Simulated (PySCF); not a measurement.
## Two-component Hartree-Fock for Ac⁸³⁺ (actinium, charge +83)

Start: [He] 2s2 2p2; 2p1/2 filled at m_j = -1/2, +1/2. Calculated with PySCF 2.14 in an even-tempered Gaussian basis (16 s from 80 bohr⁻², ratio 2.4; 13 p from 100 bohr⁻², ratio 2.4; 5 d from 330 bohr⁻², ratio 2.6; 4 f from 500 bohr⁻², ratio 2.6): generalised Hartree-Fock with the X2C-1e Hamiltonian and a Gaussian nucleus; one run each with spin-orbit coupling (SO) switched off, then screened by Boettger's factors.

| spinor shell | electrons | ε, spin-free (eV) | ε, screened SO (eV) | weight of nominal j (screened SO) | rms radius, screened SO (bohr) |
| --- | --- | --- | --- | --- | --- |
| 1s1/2 | 2 | -117870.7 | -117714.0 | 1.000 | 0.0160 |
| 2s1/2 | 2 | -29102.7 | -29054.2 | 1.000 | 0.0631 |
| 2p1/2 | 2 | -26196.7 | -28671.1 | 1.000 | 0.0526 |

```tsv
quantity	spin-free	screened SO
E (hartree)	-13070.84957	-13256.46456
M_J	0	0
⟨J²⟩	2.000	0.000
⟨L²⟩	2.000	1.333
⟨S²⟩	2.000	1.333
```

Breit and QED terms are absent; they matter most for the inner s and p1/2 levels.

Densities and radii are taken from the X2C orbitals without a picture-change correction, which distorts them close to the nucleus.

Without spin-orbit coupling the j labels of p, d and f shells carry no meaning; the spin-free column gives the mean over the occupied spinors of each nl shell.

Of two timed runs behind this, the shorter needed 2.1 s of wall time and the longer 4.7 s, on one thread of Intel Xeon 6975P-C. The hosts were shared with other jobs, which can slow a run. Work shared with other runs, such as the integrals, isn't counted.
